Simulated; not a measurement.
Consider the redistribution: `[F][MgH]` + `CNBF` → `[CH3][Mg][F]` + `NBF`.

Calculated with an electronic-structure code (gas phase, PBE0-D4/def2-TZVP geometries, no zero-point term in ΔE). CCSD(T)/CBS adds triple-zeta CCSD(T) − MP2 to the extrapolated MP2 energy (def2 sets, frozen cores). This one scheme is used for every species. DFT in def2-TZVPP. B3LYP here is the variant with VWN-RPA as its local correlation; programs differ in this. HSE06 is defined as in plane-wave codes. For Mg outer-core shells are correlated without core-valence functions, which leaves a few kJ/mol of doubt a bond. Each species was taken in one conformer, which may not be the lowest.

(1) Is it downhill or uphill in electronic energy at CCSD(T)/CBS, and by how much? (An estimate is asked.)

(2) What do these levels give: LDA (SPW92), revPBE-D4, r2SCAN-D4, ωB97X-V, PBE, revPBE, B3LYP, HSE06, CCSD(T)/def2-SVP, MP2/def2-TZVPP, HF/def2-QZVPP, MP2/CBS(def2)? (An estimate is asked.)

Largest T1 diagnostic among the species: 0.012.

Results:

(1) Computed: Downhill: ΔE = -68.4 kJ/mol.

(2) Computed: LDA (SPW92) -57.3, revPBE-D4 -58.8, r2SCAN-D4 -65.4, ωB97X-V -57.0, PBE -65.4, revPBE -67.2, B3LYP -64.8, HSE06 -63.3, CCSD(T)/def2-SVP -46.3, MP2/def2-TZVPP -70.7, HF/def2-QZVPP -50.4, MP2/CBS(def2) -75.1 kJ/mol.

The D4 term adds +3.5 kJ/mol with B3LYP and +1.9 kJ/mol with PBE0; it sums over pairs of atoms, weighted by their polarisabilities, and B3LYP, whose exchange is more repulsive, gets the larger term. In def2-TZVPP, CCSD(T) changes the Hartree–Fock value by −13.1 kJ/mol (the triples alone add −1.2 kJ/mol) and MP2 changes it by −19.8 kJ/mol. From BLYP to BHLYP (50 % exact exchange), in def2-TZVPP and without D4, ΔE moves by +6.8 kJ/mol.

Wall-clock times of runs on species here (3 to 9 atoms): CCSD(T)/def2-SVP single point (4 runs), 0.3 to 2.5 s each on 2 to 4 threads; PBE-D4/def2-TZVPP single point (4 runs), 0.45 to 1.9 s each on 2 to 4 threads; PBE0-D4/def2-TZVP relaxation (4 runs), 2.3 to 17 s each on 2 to 4 threads; CCSD(T)/def2-QZVPP single point (4 runs), 6.5 s to 2.8 min each on 2 to 4 threads, plus one NVIDIA H100 GPU for one of the runs. They ran on AMD EPYC 7R13 or Arm Neoverse V1 (where recorded). Some hosts and some GPUs were shared, and the program was a development build.
